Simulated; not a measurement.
Reaction (redistribution): `F[SiH](Cl)O[SiH2]Cl` + `OC[BH][AlH2]` → `O[Si@@H](Cl)O[Si@H](F)Cl` + `C[BH][AlH2]`

Computed with an electronic-structure code on PBE0-D4/def2-TZVP structures; ΔE is electronic, products minus reactants. CCSD(T)/CBS adds triple-zeta CCSD(T) − MP2 to the extrapolated MP2 energy (def2 sets, frozen cores). DFT in def2-TZVPP. One conformer a species, not always the lowest.

Problem. Is it downhill or uphill in electronic energy at CCSD(T)/CBS, and by how much? (Estimate.)

Solution. The program gave: Downhill: ΔE = -52.6 kcal/mol.

Problem. What do these levels give: PBE-D4, r2SCAN-D4, ωB97X-V, B2PLYP, PBE, r2SCAN, MP2/def2-TZVPP, SCS-MP2/def2-TZVPP, CCSD/def2-TZVPP, HF/def2-QZVPP, HF/CBS(def2), CCSD/CBS(def2)? (An estimate is asked.)

Solution. The calculation gave: PBE-D4 -49.3, r2SCAN-D4 -52.7, ωB97X-V -50.9, B2PLYP -51.9, PBE -48.6, r2SCAN -52.5, MP2/def2-TZVPP -54.2, SCS-MP2/def2-TZVPP -52.6, CCSD/def2-TZVPP -52.1, HF/def2-QZVPP -51.9, HF/CBS(def2) -51.9, CCSD/CBS(def2) -52.5 kcal/mol.

Largest T1 diagnostic among the species: 0.011.

The D4 term adds −1.2 kcal/mol with B3LYP and −0.6 kcal/mol with PBE0; it sums over pairs of atoms, weighted by their polarisabilities, and B3LYP, whose exchange is more repulsive, gets the larger term. From PBE to PBE0 (25 % exact exchange), in def2-TZVPP and without D4, ΔE moves by −1.5 kcal/mol.

B3LYP here is the variant with VWN-RPA as its local correlation; programs differ in this.

Wall-clock times of runs on species here (9 to 10 atoms): PBE-D4/def2-TZVPP single point (4 runs), 1.1 to 3.5 s each on 2 to 4 threads, plus one NVIDIA H100 GPU for one of the runs; PBE0-D4/def2-TZVP vibrational analysis (3 runs), 33 s to 3.4 min each on 2 to 4 threads. They ran on various AMD EPYC and Arm Neoverse processors. The hosts and some GPUs were shared with other jobs. The program was a development build.
